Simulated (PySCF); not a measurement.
A survey of 15N NMR shifts

Computational details: coordinates at the GFN2-xTB level, GIAO PBE0/pcSseg-1 shieldings, in PySCF (equivalent nuclei averaged, no relativistic terms, one conformer, no solvent model).

Shieldings were converted by a linear fit to measured shifts: 15N: δ = -148.07 − 0.921σ (rms 6.3 ppm, 71 shifts vs CH3NO2, solution or neat liquid). A few per cent of atoms miss by over 2 rms, more outside the fitted compound classes.

Question: Give the 15N shifts of `CN1CCC=N1`, `Cc1nn(C(C)(C)C)cp1`, `C=C/C(C)=N\N`.

Answer: 
| compound | environment | δ (ppm) |
| --- | --- | --- |
| [CH3:1][N:2]1[CH2:3][CH2:4][CH:5]=[N:6]1 | N6: imine nitrogen | -25.7 |
| [CH3:1][N:2]1[CH2:3][CH2:4][CH:5]=[N:6]1 | N2: nitrogen bonded to O or N | -261.7 |
| [CH3:1][c:2]1[n:3][n:4]([C:5]([CH3:6])([CH3:7])[CH3:8])[cH:9][p:10]1 | N3: pyridine-type nitrogen of an azole | -59.3 |
| [CH3:1][c:2]1[n:3][n:4]([C:5]([CH3:6])([CH3:7])[CH3:8])[cH:9][p:10]1 | N4: pyrrole-type ring nitrogen | -149.3 |
| [CH2:1]=[CH:2]/[C:3]([CH3:4])=[N:5]\[NH2:6] | N5: imine nitrogen | -50.9 |
| [CH2:1]=[CH:2]/[C:3]([CH3:4])=[N:5]\[NH2:6] | N6: nitrogen bonded to O or N | -280.1 |

Question: Match the shifts -50.2, -113.5, -256.1 ppm to `CC(C#N)=C1C=C1`, `[SiH3]c1cncpc1`, `Oc1cc2[nH]ccc2s1`.

Answer: -50.2: [SiH3]c1cncpc1 (pyridine-type ring nitrogen); -113.5: CC(C#N)=C1C=C1 (nitrile nitrogen); -256.1: Oc1cc2[nH]ccc2s1 (pyrrole-type ring nitrogen).

Time and hardware: 6 timed runs behind this (PBE0/pcSseg-1 NMR shielding; inputs of 12 to 23 atoms) needed 11 to 52 s of wall time each (median 32 s), on one thread of various AMD EPYC and Arm Neoverse processors (where recorded). Some hosts were shared with other jobs.
